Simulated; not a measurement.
C₂H₉GaN, doublet, at a GFN2-xTB geometry (such geometries of metal compounds can be far from the true shape) (the spin is typed, not shown lowest). Base run: CAM-B3LYP/6-31G.

Here is a job for the program.
Input:
```yaml
crystal:
  periodic: [false, false, false]
  atoms:
    - {symbol: Ga, position_ang: [0.35565171, 0.12567504, 0.45849011]}
    - {symbol: C, position_ang: [1.05725161, 1.02823073, -1.36726847]}
    - {symbol: H, position_ang: [1.88170245, 0.47457811, -1.82071374]}
    - {symbol: H, position_ang: [1.40219734, 2.04652231, -1.17838924]}
    - {symbol: H, position_ang: [0.23567631, 1.07971697, -2.08591315]}
    - {symbol: C, position_ang: [-1.70779912, 0.52504554, 0.93187866]}
    - {symbol: H, position_ang: [-2.19629358, -0.32323370, 1.41539074]}
    - {symbol: H, position_ang: [-2.24749798, 0.75945946, 0.01096043]}
    - {symbol: H, position_ang: [-1.79289149, 1.38537280, 1.59821234]}
    - {symbol: N, position_ang: [-0.39654347, -1.79393875, -0.88360141]}
    - {symbol: H, position_ang: [-1.12887412, -1.35294866, -1.43124050]}
    - {symbol: H, position_ang: [-0.80548007, -2.58436714, -0.39589015]}
    - {symbol: H, position_ang: [0.30534776, -2.14311248, -1.52806115]}
basis:
  gaussian:
    orbitals: 6-31G
hamiltonian:
  xc: cam_b3lyp
magnetization: {spin_polarized: true, initial_magnetization: 1}
```

The base run was repeated with changes; each row names its change, and settings that it needs were set with it.

| change | ΔE vs base (eV) | <S^2> |
|---|---|---|
| base | 0.00 | 0.753 |
| reference = restricted open-shell | 0.01 | 0.750 |
| charge = 2; multiplicity = 2; reference = restricted open-shell | 20.71 | 0.750 |
| charge = 1; multiplicity = 3; reference = restricted open-shell | ? | ? |
| charge = 0; multiplicity = 6 | 12.48 | 8.766 |
| charge = -1; multiplicity = 1 | 0.47 | 0.000 |
| charge = 2; multiplicity = 2 | 20.58 | 0.804 |
| charge = 1; multiplicity = 1 | 6.25 | 0.000 |
| charge = 1; multiplicity = 3 | ? | ? |
| charge = 0; multiplicity = 4; reference = restricted open-shell | 5.47 | 3.750 |
| charge = 0; multiplicity = 4 | ? | ? |
| charge = 0; multiplicity = 6; reference = restricted open-shell | 12.60 | 8.750 |

### Question
What belongs in the gaps?

### Answer

- charge = 1; multiplicity = 3; reference = restricted open-shell, ΔE vs base (eV): 8.31
- charge = 1; multiplicity = 3; reference = restricted open-shell, <S^2>: 2.000
- charge = 1; multiplicity = 3, ΔE vs base (eV): 8.20
- charge = 1; multiplicity = 3, <S^2>: 2.018
- charge = 0; multiplicity = 4, ΔE vs base (eV): 5.38
- charge = 0; multiplicity = 4, <S^2>: 3.764

All states are at the same geometry, so the differences are vertical. Another spin state of an ion may lie lower. Anions depend strongly on diffuse functions, and one that lies above the neutral species isn't bound at this level. A row whose <S^2> is well above S(S+1) is a mixture of spin states.
